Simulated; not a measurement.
Reactions of Cl2FHOSi, SMILES `O[Si](F)(Cl)Cl`.

Calculated with an electronic-structure code (gas phase, PBE0-D4/def2-TZVP geometries, no zero-point term in ΔE). CBS: MP2 limit from def2 TZ/QZ plus the TZ coupled-cluster correction, frozen cores. This one scheme is used for every species. Functionals use def2-TZVPP. Elements past krypton have def2 core potentials. For Te outer-core shells are correlated without core-valence functions, which leaves a few kJ/mol of doubt a bond. One conformer a species, not always the lowest.

```
                                                                               reaction  PBE0-D4 (kJ/mol)  MP2/CBS(def2) (kJ/mol)  CCSD/CBS(def2) (kJ/mol)  B2PLYP (kJ/mol)  CCSD(T)/CBS(def2) (kJ/mol)
                             `O[Si](F)(Cl)Cl` + `CC(F)CF` → `O[SiH](Cl)Cl` + `FCC(F)CF`               227                     248                      239              233                         238
       `O[Si](F)(Cl)Cl` + `C[O][Al]([F])[Cl]` → `F[Si](Cl)(Cl)Cl` + `C[O][Al]([OH])[F]`                43                      41                       46               44                          45
              `O[Si](F)(Cl)Cl` + `O[SiH2]NC1=CB1` → `O[SiH2]N[Si](O)(Cl)Cl` + `FC1=CB1`               130                     142                      137              138                         135
          `O[Si](F)(Cl)Cl` + `CN[Si](Cl)(Cl)Cl` → `CN[Si](O)(F)Cl` + `Cl[Si](Cl)(Cl)Cl`                 5                       6                        5                5                           5
                            `O[Si](F)(Cl)Cl` + `FC[TeH]` → `O[Si](F)(Cl)[TeH]` + `FCCl`                52                      60                       62               61                          61
          `O[Si](F)(Cl)Cl` + `O=C=N[SiH2]N=C=O` → `O=C=N[Si](F)(Cl)Cl` + `O=C=N[SiH2]O`                 6                       6                        7                7                           6
`O[Si](F)(Cl)Cl` + `C=C[Si](N)(Cl)O[SiH3]` → `N[Si](F)(Cl)Cl` + `C=C[Si](O)(Cl)O[SiH3]`                -8                      -7                       -8               -8                          -7
                      `O[Si](F)(Cl)Cl` + `N[SiH](N)S` → `N[Si](O)(Cl)Cl` + `N[SiH](F)S`               -14                     -13                      -13              -14                         -13
                      `O[Si](F)(Cl)Cl` + `B[SiH2]N=C` → `C=N[Si](O)(F)Cl` + `B[SiH2]Cl`               -17                     -17                      -20              -18                         -18
             `O[Si](F)(Cl)Cl` + `[SiH3][SiH2]CCl` → `F[SiH](Cl)Cl` + `O[SiH2][SiH2]CCl`                36                      32                       34               33                          34
```

Largest T1 diagnostic: 0.017, for `O=C=N[SiH2]N=C=O`.

Wall-clock times of runs on species here (5 to 15 atoms): PBE0-D4/def2-TZVPP single point (31 runs), 0.6 to 8.5 s each on 2 to 8 threads, plus one NVIDIA H100 GPU for 3 of the runs; PBE0-D4/def2-TZVP relaxation (30 runs), 4.6 s to 2.7 min each on 2 to 8 threads, plus one NVIDIA H100 GPU for 4 of the runs; CCSD(T)/def2-TZVPP single point (31 runs), 2.4 s to 6.3 min each on 2 to 8 threads, plus one NVIDIA H100 GPU for 6 of the runs; PBE0-D4/def2-TZVP vibrational analysis (23 runs), 9.5 s to 4.2 min each on 2 to 8 threads. They ran on various AMD EPYC, Arm Neoverse and Intel Xeon processors (where recorded). Some hosts and some GPUs were shared with other jobs. The program was a development build.
